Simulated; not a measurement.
Values are calculated unless marked as measured or tabulated.
Species: neutral bismuth. Configuration: [Hg] 6p2 5f1 (not the ground configuration). Level of theory: scalar-relativistic Kohn-Sham, PBE, spin-polarised, spherical densities, point nucleus; open shells are filled with parallel spins first (spin-orbit coupling, left out, can overturn this in heavy ions) (a radial shooting solver on a logarithmic mesh with Libxc functionals).

Normalised radial functions P(r) = r R(r), r in bohr:

```
   r/bohr * 5d down, o 6s down, + 7s up (the largest magnitude, 1.01, reaches the edge; | marks zero, & curves that meet)
0.0007229                             &o
 0.000869                             &o
 0.001036                             &o
 0.001246                             &o
 0.001485                             &o
 0.001785                             *&
 0.002129                             *+o
 0.002559                             *+o
 0.003051                             *+o
 0.003668                             *+o
 0.004373                             *+o
 0.005257                             *+o
 0.006268                             *+o
 0.007475                             *+o
 0.008985                             *+o
  0.01071                             *+o
  0.01288                             *&
  0.01536                             &o
  0.01846                             &*
  0.02201                            o+*
  0.02646                           o+| *
  0.03155                          o +| *
  0.03792                         o  +|  *
  0.04522                         o  +|   *
  0.05436                          o +|     *
  0.06481                           o+|      *
  0.07729                             +o       *
   0.0929                             |+ o     *
   0.1108                             | +  o   *
   0.1332                             | +  o *
   0.1588                             |+ o*
   0.1909                           * &
   0.2276                     *   o  +|
   0.2736                 *    o   +  |
   0.3262               *      o    + |
   0.3921                  *       o +|
   0.4676                        *    |+ o
   0.5575                             |  + *   o
   0.6702                             |   +      o   *
   0.7991                             |  +    o              *
   0.9606                             +o                         *
    1.145                     o    +  |                          *
    1.377             o         +     |                      *
    1.642        o             +      |                *
    1.973        o               +    |           *
    2.353           o               + |      *
    2.829               o             |  +*
    3.373                    o        | *     +
    4.054                        o    |*         +
    4.835                           o *            +
    5.765                            o*           +
    6.929                             &         +
    8.263                             &      +
    9.932                             &   +
    11.84                             & +
    14.24                             &+
    16.98                             &
    20.41                             &
    24.33                             &
    29.25                             &
    34.88                             &
    41.92                             &
    49.99                             &
```

5d down: eigenvalue -33.134 eV, 2 radial nodes at r = 0.180, 0.511 bohr, <r> = 1.23 bohr, 90 % of the charge inside 1.84 bohr. 6s down: eigenvalue -19.537 eV, 5 radial nodes at r = 0.0183, 0.0740, 0.190, 0.427, 0.983 bohr, <r> = 2.11 bohr, 90 % of the charge inside 3.07 bohr. 7s up (empty): eigenvalue -3.379 eV, 6 radial nodes at r = 0.0183, 0.0739, 0.190, 0.426, 0.964, 2.54 bohr, <r> = 5.68 bohr, 90 % of the charge inside 8.30 bohr.

Run time: the calculation behind this took 0.5 s of wall time on one thread (processor not recorded).
